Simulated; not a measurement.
Computed with an electronic-structure code on PBE0-D4/def2-TZVP structures; ΔE is electronic, products minus reactants. CBS: MP2 limit from def2 TZ/QZ plus the TZ coupled-cluster correction, frozen cores. DFT in def2-TZVPP. B3LYP here is the variant with VWN-RPA as its local correlation; programs differ in this. One conformer a species, not always the lowest.

`C=CB(S)Cl` + `CC(C)[O][AlH][Cl]` → `CC(C)OB(S)Cl` + `C=[CH][AlH][Cl]`  (redistribution)

`C=CB(S)Cl`:

Cartesian coordinates in Å:
```
C -1.687 -0.026 0.325
C -0.467 -0.562 0.268
B 0.781 0.206 -0.210
S 2.347 -0.665 -0.235
Cl 0.682 1.889 -0.721
H -1.862 1.004 0.030
H -2.550 -0.590 0.665
H -0.349 -1.599 0.576
H 3.106 0.342 -0.697
```

`CC(C)[O][AlH][Cl]`:

```xyz
14

C     1.170   -1.139   -0.263
C     0.336    0.116   -0.105
C     0.178    0.865   -1.413
O    -0.943   -0.239    0.379
Al   -1.838    0.076    1.757
Cl   -1.004    1.289    3.252
H     0.692   -1.821   -0.971
H     1.278   -1.655    0.693
H     2.168   -0.896   -0.635
H     0.829    0.777    0.622
H    -0.324    0.232   -2.149
H     1.152    1.158   -1.811
H    -0.420    1.768   -1.271
H    -3.271   -0.531    1.916
```

`CC(C)OB(S)Cl`:

```xyz
15

C     0.938    1.344    0.258
C     0.061    0.159    0.596
C    -1.073    0.509    1.530
O    -0.525   -0.345   -0.612
B    -0.002   -1.289   -1.400
S    -0.932   -1.715   -2.893
Cl    1.530   -2.106   -1.021
H     0.348    2.127   -0.222
H     1.384    1.753    1.167
H     1.745    1.050   -0.416
H     0.672   -0.635    1.036
H    -1.703    1.285    1.091
H    -1.692   -0.367    1.732
H    -0.677    0.878    2.479
H    -0.074   -2.649   -3.326
```

`C=[CH][AlH][Cl]`:

```xyz
8

C     0.237   -0.744   -1.158
C     0.684    0.146   -0.268
Al   -0.400    0.711    1.225
Cl   -2.319   -0.138    1.372
H    -0.755   -1.184   -1.078
H     0.833   -1.076   -2.005
H     1.690    0.538   -0.421
H     0.029    1.747    2.333
```

| level | ΔE (kJ/mol) | difference from CCSD(T)/CBS |
| --- | --- | --- |
| PBE-D4 | 26.3 | -0.6 |
| PBE0-D4 | 25.0 | -1.9 |
| ωB97X-V | 23.9 | -3.0 |
| PBE | 26.9 | 0.0 |
| B3LYP | 29.4 | 2.5 |
| HF/def2-TZVPP | 25.7 | -1.2 |
| MP2/def2-TZVPP | 29.5 | 2.6 |
| CCSD(T)/def2-TZVPP | 26.1 | -0.8 |
| MP2/def2-QZVPP | 30.1 | 3.2 |
| SCS-MP2/def2-QZVPP | 29.7 | 2.8 |
| CCSD(T)/CBS | 26.9 | 0 |

Largest T1 diagnostic among the species: 0.013.

CCSD(T)/CBS has its own doubt, a few kJ/mol and more with outer-core shells, so smaller differences from it don't rank the levels.

Wall times of runs on species here (8 to 15 atoms): PBE-D4/def2-TZVPP single point (4 runs), 2.4 to 9.1 s each on 2 to 4 threads, plus one NVIDIA H100 GPU for one of the runs; wB97X-V/def2-TZVPP single point (4 runs), 3.7 to 23 s each on 2 to 4 threads, plus one NVIDIA H100 GPU for one of the runs; CCSD(T)/def2-TZVPP single point (4 runs), 6.5 to 90 s each on 2 to 4 threads, plus one NVIDIA H100 GPU for 2 of the runs; PBE0-D4/def2-TZVP vibrational analysis (2 runs), 2.1 to 2.2 min each on 2 threads, plus one NVIDIA H100 GPU for one of the runs. They ran on AMD EPYC 7R13 or Arm Neoverse V1 (where recorded). Some hosts and some GPUs were shared with other jobs. The program was a development build.
